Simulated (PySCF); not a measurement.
# Magnetisability: `C=CC[P@@](C)(=O)C=C`, C6H11OP

Geometry:
| atom | x (Å) | y (Å) | z (Å) |
| --- | --- | --- | --- |
| C1 | 2.723 | 1.103 | 0.838 |
| C2 | 1.443 | 1.086 | 1.162 |
| C3 | 0.326 | 1.204 | 0.185 |
| P4 | -0.599 | -0.401 | 0.219 |
| C5 | 0.594 | -1.636 | -0.423 |
| O6 | -1.145 | -0.739 | 1.538 |
| C7 | -1.849 | -0.228 | -1.088 |
| C8 | -3.124 | -0.381 | -0.776 |
| H9 | 3.499 | 0.991 | 1.576 |
| H10 | 3.050 | 1.242 | -0.180 |
| H11 | 1.132 | 0.942 | 2.188 |
| H12 | 0.685 | 1.425 | -0.820 |
| H13 | -0.388 | 1.970 | 0.499 |
| H14 | 0.964 | -1.375 | -1.410 |
| H15 | 1.423 | -1.691 | 0.281 |
| H16 | 0.092 | -2.601 | -0.454 |
| H17 | -1.516 | 0.000 | -2.090 |
| H18 | -3.396 | -0.609 | 0.243 |
| H19 | -3.924 | -0.293 | -1.494 |

Computed, not measured: PySCF, GIAO B3LYP/pcSseg-1 magnetisability, rotational g tensor and spin-rotation constants, non-relativistic, gas phase. Geometry: GFN2-xTB.

(1) How diamagnetic is it, and how anisotropic?

(2) Split it along the inertial axes a, b, c into diamagnetic and paramagnetic parts about the centre of mass, with the quadrupole moment.

(3) And the rotational g tensor?

Answers

(1) Isotropic -1318 × 10⁻³⁰ J/T², or -79.4 × 10⁻⁶ cm³/mol; principal values -1529, -1233, -1193 × 10⁻³⁰ J/T², anisotropy 318 × 10⁻³⁰ J/T² (root of half the summed squared differences of the principal values). The susceptibility is in cgs units.

(2) 
```csv
axis,χ (10⁻⁶ cm³/mol),diamagnetic (10⁻⁶ cm³/mol),paramagnetic (10⁻⁶ cm³/mol),summed x² of all electrons (Å²),quadrupole Θ (D Å)
a,-75.5,-504.6,429.0,250.1,+5.87
b,-90.2,-1295.1,1204.9,63.7,+0.06
c,-72.4,-1331.2,1258.8,55.2,-5.92
```
Anisotropies 2χaa − χbb − χcc = +11.5 and 2χbb − χaa − χcc = -32.5 × 10⁻⁶ cm³/mol. Θ is traceless in Buckingham's convention.

(3) 
```
axis  rotational constant (GHz)        g  nuclear part  electronic part
   a                     3.2638  -0.0436        0.6143          -0.6579
   b                     1.0365  -0.0050        0.5817          -0.5867
   c                     1.0121  -0.0117        0.5868          -0.5986
```
Asymmetric top; isotopes 12C, 1H, 16O, 31P; no vibrational averaging.

The PySCF run behind this (19 atoms in its input) took 48 s (wall time) on one thread of Intel Xeon 6975P-C, with a peak memory of 0.91 GiB. The host was shared with other jobs.
